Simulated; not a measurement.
Worked example: the barrier

An elementary step of C2H13NOSi2, singlet (C₂H₉NSi (CN(C)[SiH3]) + SiH₄O ([OH][SiH3]) → Si₂H₆O ([SiH3][O][SiH3]) + C₂H₇N (CNC); bonds formed: Si1–O9, N2–H8; bonds broken: Si1–N2, H8–O9). “Start” is the structure reached by relaxing down from the saddle towards the reactants; PBE0-D4/def2-TZVP structures. The saddle:

Si1  (-0.528, 1.436, -0.112)
N2  (0.843, 0.203, -0.100)
C3  (1.354, -0.120, -1.429)
C4  (1.900, 0.507, 0.861)
H5  (-1.534, 1.161, -1.155)
H6  (-0.952, 1.853, 1.237)
H7  (0.248, 2.614, -0.646)
H8  (0.052, -0.558, 0.304)
O9  (-1.195, -0.635, 0.695)
Si10  (-2.457, -1.636, 0.605)
H11  (2.075, -0.938, -1.361)
H12  (0.529, -0.434, -2.070)
H13  (1.844, 0.746, -1.881)
H14  (2.429, 1.424, 0.583)
H15  (1.463, 0.634, 1.852)
H16  (2.616, -0.317, 0.897)
H17  (-2.636, -2.215, -0.766)
H18  (-3.730, -0.933, 0.945)
H19  (-2.320, -2.792, 1.542)
(Å)

Computed with an electronic-structure code (basis: def2-TZVPP and def2-QZVPP); correlated methods freeze the cores.

Energies in eV:

| quantity | saddle | start |
| --- | --- | --- |
| Hartree–Fock, triple zeta (X = 3) | -21513.16143 | -21514.29987 |
| Hartree–Fock, quadruple zeta (X = 4) | -21513.95056 | -21515.09060 |
| MP2 correlation, X = 3 | -30.01005 | -29.55855 |
| MP2 correlation, X = 4 | -32.08812 | -31.62667 |
| CCSD(T) correlation, X = 3 | -33.09659 | -32.70601 |

Work out the barrier at the basis limit: extrapolate Hartree–Fock as E(X) = E∞ + A exp(−7.88 √X) and the MP2 correlation as E(X) = E∞ + B X^−2.97 (the exponents that Neese and Valeev fitted for def2-TZVPP and QZVPP), then add CCSD(T) − MP2 in triple zeta.

Each step is linear, so take the differences first (saddle − start): Hartree–Fock 1.13844 (X = 3) and 1.14004 (X = 4); MP2 correlation -0.45150 and -0.46145; CCSD(T) correlation -0.39058.
Two points give E∞ = E(4) + w [E(4) − E(3)], with w = 1/(exp(7.88 (2 − √3)) − 1) = 0.1377 for Hartree–Fock and w = 1/((4/3)^2.97 − 1) = 0.7407 for the correlation.
Hartree–Fock: 1.14004 + 0.1377 × 0.00160 = 1.1403 eV.
MP2 correlation: -0.46145 + 0.7407 × (-0.00995) = -0.4688 eV.
CCSD(T) − MP2: -0.39058 − (-0.45150) = 0.0609 eV.
Sum: 1.1403 + (-0.4688) + 0.0609 = 0.7324 eV, or 16.89 kcal/mol. Plain CCSD(T) in triple zeta gives 0.7479 eV, so the larger basis shifts the result by -0.0155 eV.

T1 diagnostic: at most 0.012.

The step is the kind of ligand exchange by which a precursor binds to a hydroxyl group, or is hydrolysed, in atomic layer deposition of oxides.

Labels in which every atom is bracketed show which atoms are joined, not bond orders.

For scale, one of the runs: CCSD(T)/def2-TZVPP, 390 basis functions, launched by `dft run in.yaml --threads 4 --pin off --events-out ev --progress --plain --max-ram 41984MiB --backend cuda --devices 0, --max-vram 37GiB`. Time: 2 min of wall clock on 4 CPU threads of an AMD EPYC 7R13 and a share of one NVIDIA H100; the host was shared. Peak host memory: 1.7 GiB.
